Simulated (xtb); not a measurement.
xtb input (GFN-FF):

```bash
xtb mol.xyz --gfnff --opt tight --chrg 0 --uhf 2
```
mol.xyz:
```
3

Nb     0.33012928     0.36377529    -0.22728905
O     -0.88446054     1.26817127    -0.98382573
Cl    -0.37997744    -1.47412690     1.01114454
```

End of the output:

```
         :::::::::::::::::::::::::::::::::::::::::::::::::::::
         ::                     SUMMARY                     ::
         :::::::::::::::::::::::::::::::::::::::::::::::::::::
         :: total energy              -0.405903630639 Eh    ::
         :: gradient norm              0.000104990431 Eh/a0 ::
         ::.................................................::
         :: bond energy               -0.253265615826 Eh    ::
         :: angle energy               0.000000022982 Eh    ::
         :: torsion energy             0.000000000000 Eh    ::
         :: repulsion energy           0.011763955836 Eh    ::
         :: electrostat energy        -0.163211479920 Eh    ::
         :: dispersion energy         -0.001190513710 Eh    ::
         :: HB energy                  0.000000000000 Eh    ::
         :: XB energy                  0.000000000000 Eh    ::
         :: bonded atm energy          0.000000000000 Eh    ::
         :: external energy            0.000000000000 Eh    ::
         :: add. restraining           0.000000000000 Eh    ::
         :: total charge               0.000000000000 e     ::
         :::::::::::::::::::::::::::::::::::::::::::::::::::::

           -------------------------------------------------
          |                Property Printout                |
           -------------------------------------------------

molecular dipole:
                 x           y           z       tot (Debye)
 q only:        0.083      -0.590       0.427       1.863
           -------------------------------------------------
          |                Geometry Summary                 |
           -------------------------------------------------

      molecular mass/u    :      144.3587155
   center of mass at/Å    :       -0.2892438      -0.1050784       0.0474149
  moments of inertia/u·Å² :        0.1138935E-03   0.1972521E+03   0.1972522E+03
rotational constants/cm⁻¹ :        0.1480123E+06   0.8546236E-01   0.8546231E-01

 * 2 selected distances

     #   Z          #   Z                                           value/Å
     1  41 Nb       2   8 O                                       1.7331146 (min)
     1  41 Nb       3  17 Cl                                      2.1624460 (max)

 * 2 distinct bonds (by element types)

   Z      Z             #   av. dist./Å        max./Å        min./Å
   8 O   41 Nb          1     1.7331146     1.7331146     1.7331146
  17 Cl  41 Nb          1     2.1624460     2.1624460     2.1624460

optimized geometry written to: xtbopt.xyz

           -------------------------------------------------
          | TOTAL ENERGY               -0.405903630639 Eh   |
          | GRADIENT NORM               0.000104990431 Eh/α |
           -------------------------------------------------
########################################################################
[WARNING] Runtime exception occurred
-1- gfnff_setup: Could not read topology file.
########################################################################

------------------------------------------------------------------------
------------------------------------------------------------------------
 total:
 SCF:
Note: The following floating-point exceptions are signalling: IEEE_UNDERFLOW_FLAG IEEE_DENORMAL
normal termination of xtb
 ANC optimizer:
```
